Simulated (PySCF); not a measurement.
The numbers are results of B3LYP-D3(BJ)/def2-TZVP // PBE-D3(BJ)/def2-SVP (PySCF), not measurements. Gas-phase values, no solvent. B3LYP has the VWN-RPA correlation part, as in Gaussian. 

Reference species: [Ta(CH3)5] (neutral, multiplicity 1).

```json
{
 "mean_distance_from_the_central_atom_to_its_bonded_neighbours": "2.180 Å",
 "HOMO–LUMO gap": "5.20 eV",
 "dipole_moment": "1.32 D",
 "coordination_number": "5"
}
```

Changed species: [Ta(F)(CH3)4] (4 of 5 F replaced by CH3; the reference has 5 of 5 F replaced by CH3).

### Question
Predict the effect on the mean distance from the central atom to its bonded neighbours, HOMO–LUMO gap, dipole moment and coordination number.

### Answer
the mean distance from the central atom to its bonded neighbours falls by 0.053 Å, to 2.127 Å; the HOMO–LUMO gap falls by 0.17 eV, to 5.03 eV; the dipole moment falls by 0.88 D, to 0.44 D; the coordination number is nearly the same.
